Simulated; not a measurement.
Molecule: BH₂, charge -1, multiplicity 1. 
Structure (B3LYP-D3(BJ)/def2-TZVP minimum search):
```
B
H 1 1.2491
H 1 1.2491 2 101.33
```
Charge -1, spin multiplicity 1.

Basis-set convergence of Hartree-Fock and CCSD(T) correlation energies (hartree) with the program. Cores are frozen in MP2, double hybrids, RPA and coupled cluster. Open shells: UHF or UKS. Spin-orbit coupling is left out. No relativistic terms. This anion needs diffuse functions, which these sets lack.

```csv
basis,functions,E(HF),"E(corr, CCSD(T))"
cc-pVDZ,24,-25.69514,-0.12454
cc-pVTZ,58,-25.71067,-0.14713
cc-pVQZ,115,-25.71609,-0.15344
cc-pV5Z,201,___,___
```

Problem. What belongs in the gaps?

Solution. 
- cc-pV5Z, E(HF): -25.71948
- cc-pV5Z, E(corr, CCSD(T)): -0.15531
